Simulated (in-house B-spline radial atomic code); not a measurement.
How G0W0 and RPA depend on the start: Og

Configuration [Rn] 5f14 6d10 7s2 7p6. Computed with a B-spline radial code for spherical atoms: all electrons, scalar-relativistic (spin-free one-electron X2C), finite nucleus, each spin shell either full or empty, empty states to l = 9 with an (l + 1/2)⁻⁴ tail; G0W0 by contour deformation at full frequency.

Without the two-electron picture change, the correlation of inner shells comes somewhat too large for so heavy an element.

Spin-orbit coupling, left out, splits p levels strongly here.

```json
{"start": "Hartree-Fock", "mean-field 7p (eV)": "-10.688", "G0W0 (eV)": "?", "QP weight": "?", "RPA correlation (Eh)": "?"}
{"start": "LDA VWN5", "mean-field 7p (eV)": "-7.404", "G0W0 (eV)": "-11.019", "QP weight": "0.851", "RPA correlation (Eh)": "-11.693"}
{"start": "PBE", "mean-field 7p (eV)": "-7.202", "G0W0 (eV)": "?", "QP weight": "?", "RPA correlation (Eh)": "?"}
{"start": "PBE0", "mean-field 7p (eV)": "-8.291", "G0W0 (eV)": "-11.134", "QP weight": "0.894", "RPA correlation (Eh)": "-11.515"}
{"start": "r2SCAN", "mean-field 7p (eV)": "-7.496", "G0W0 (eV)": "-11.122", "QP weight": "0.876", "RPA correlation (Eh)": "-11.57"}
{"start": "HSE06", "mean-field 7p (eV)": "-7.884", "G0W0 (eV)": "-11.110", "QP weight": "0.878", "RPA correlation (Eh)": "-11.531"}
{"start": "B3LYP (VWN-RPA)", "mean-field 7p (eV)": "-8.063", "G0W0 (eV)": "-11.166", "QP weight": "0.883", "RPA correlation (Eh)": "-11.55"}
{"start": "SCAN", "mean-field 7p (eV)": "-7.542", "G0W0 (eV)": "-11.111", "QP weight": "0.875", "RPA correlation (Eh)": "-11.616"}
{"start": "TPSS", "mean-field 7p (eV)": "-7.258", "G0W0 (eV)": "-11.024", "QP weight": "0.847", "RPA correlation (Eh)": "-11.664"}
{"start": "BHandHLYP", "mean-field 7p (eV)": "-9.218", "G0W0 (eV)": "-11.267", "QP weight": "0.918", "RPA correlation (Eh)": "-11.353"}
{"start": "CAM-B3LYP", "mean-field 7p (eV)": "-9.508", "G0W0 (eV)": "-11.313", "QP weight": "0.922", "RPA correlation (Eh)": "-11.479"}
{"start": "LC-wPBE", "mean-field 7p (eV)": "-10.765", "G0W0 (eV)": "-11.290", "QP weight": "0.940", "RPA correlation (Eh)": "-11.489"}
{"start": "wB97X", "mean-field 7p (eV)": "-10.383", "G0W0 (eV)": "-11.384", "QP weight": "0.937", "RPA correlation (Eh)": "-11.45"}
{"start": "PBEsol", "mean-field 7p (eV)": "-7.239", "G0W0 (eV)": "-10.984", "QP weight": "0.846", "RPA correlation (Eh)": "-11.69"}
{"start": "BLYP", "mean-field 7p (eV)": "-7.037", "G0W0 (eV)": "-11.009", "QP weight": "0.825", "RPA correlation (Eh)": "-11.689"}
{"start": "r2SCAN0", "mean-field 7p (eV)": "-8.503", "G0W0 (eV)": "-11.203", "QP weight": "0.907", "RPA correlation (Eh)": "-11.435"}
{"start": "LDA exchange-only", "mean-field 7p (eV)": "-6.265", "G0W0 (eV)": "-10.946", "QP weight": "0.771", "RPA correlation (Eh)": "-11.691"}
```

(1) What G0W0 level, weight and RPA correlation energy follow from the Hartree-Fock start?

(2) What G0W0 level, weight and RPA correlation energy follow from the PBE start?

(3) How much of the dependence on the start does G0W0 remove?

Results:

(1) G0W0 level -11.403 eV, weight 0.944, RPA correlation -11.052 hartree.

(2) G0W0 level -10.986 eV, weight 0.840, RPA correlation -11.689 hartree.

(3) The mean-field levels span 4.5 eV and the G0W0 levels 0.457 eV.

Cost: 16 timed runs behind this took 14 to 21 s of wall time each (median 17 s), on one thread (processor not recorded).
